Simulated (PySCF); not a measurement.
Species: C2H4BP.
Numbering: `[CH:1]#[C:2][BH:3][PH2:4]` (hydrogens: H5 on C1; H6 on B3; H7, H8 on P4)

The calculation used PBE0-D3(BJ)/def2-SVP geometry optimisation, gas phase (PySCF 2.14.0).

Give the optimised bond lengths and angles.

```json
{"bond": "C1≡C2", "length (pm)": "122.0"}
{"bond": "C2–B3", "length (pm)": "151.0"}
{"bond": "B3–P4", "length (pm)": "187.9"}
{"bond": "C1–H5", "length (pm)": "107.6"}
{"bond": "B3–H6", "length (pm)": "120.8"}
{"bond": "P4–H7, P4–H8", "length (pm)": "142.0"}
```

Bonds in one row agree within 1 pm and their mean is given. A selection of angles:
```json
{"angle": "C2–C1–H5", "degrees": "179.8"}
{"angle": "C1–C2–B3", "degrees": "179.1"}
{"angle": "C2–B3–P4", "degrees": "121.3"}
{"angle": "C2–B3–H6", "degrees": "120.5"}
{"angle": "P4–B3–H6", "degrees": "117.8"}
{"angle": "B3–P4–H7", "degrees": "103.4"}
{"angle": "B3–P4–H8", "degrees": "102.1"}
{"angle": "H7–P4–H8", "degrees": "99.8"}
```

The 4 heavy atoms lie in one plane (0.003 Å rms). B3 (three-coordinate boron) is planar (angles 121.3°, 120.5° and 117.8°, sum 359.5°, 0.06 Å off the plane of its three neighbours). P4 (three-coordinate phosphorus) is pyramidal (angles 103.4°, 102.1° and 99.8°, sum 305.3°, 0.69 Å off the plane of its three neighbours).

Whether it is a minimum is left open (no frequencies). One conformer, not necessarily the lowest (C2–B3–P4–H 41° and 144°).

Cost: the PBE0-D3(BJ)/def2-SVP geometry optimisation behind this (8 atoms in its input) took 22 s of wall time on one thread of Arm Neoverse N1, with a peak memory of 0.33 GiB. The host was shared with other jobs, which can slow a run.
